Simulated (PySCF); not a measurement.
One change at a time: excitation energies

Method: TDDFT B3LYP/def2-SVPD, vertical, gas phase, core orbitals frozen in the response in PySCF 2.14.0, density-fitted response routines. Geometries: GFN2-xTB; one conformer of each isolated species. Triplets are in the Tamm–Dancoff approximation.

Parent: `C=CS[SiH2]SC`, with lowest singlet excitation energy 4.97 eV, LUMO energy -0.52 eV, mean static polarisability 110.5 au, HOMO–LUMO gap 5.89 eV. Its spectrum: 4.97 eV (f 0.002); 5.21 eV (f 0.002); 5.33 eV (f 0.002); 5.57 eV (f 0.264); 5.67 eV (f 0.004).

**Question.** Give the shifts from the parent for: H on C replaced by ethynyl (`C#CCS[SiH2]SC=C`); H on C replaced by CH3 (`C=CS[SiH2]SCC`); H on C replaced by CN (`C=CS[SiH2]SCC#N`).

**Answer.** 

```json
{"change": "H on C replaced by ethynyl", "SMILES": "C#CCS[SiH2]SC=C", "Δ S1 (eV)": "-0.03", "Δ LUMO (eV)": "-0.20", "Δ α (au)": "+16.0", "Δ gap (eV)": "-0.14"}
{"change": "H on C replaced by CH3", "SMILES": "C=CS[SiH2]SCC", "Δ S1 (eV)": "+0.10", "Δ LUMO (eV)": "+0.01", "Δ α (au)": "+8.7", "Δ gap (eV)": "+0.09"}
{"change": "H on C replaced by CN", "SMILES": "C=CS[SiH2]SCC#N", "Δ S1 (eV)": "-0.23", "Δ LUMO (eV)": "-0.64", "Δ α (au)": "+9.5", "Δ gap (eV)": "-0.36"}
```

S1 falls most with H on C replaced by CN (-0.23 eV), and it rises most with H on C replaced by CH3 (+0.10 eV). S1 is simply the lowest singlet of each species and needn't be the same kind of state throughout.

Cost: 4 timed runs behind this (TDDFT B3LYP/def2-SVPD; inputs of 14 to 17 atoms) took 56 s to 2.5 min of wall time each, on one thread of various Arm Neoverse and Intel Xeon processors. The hosts were shared with other jobs, which can slow a run.
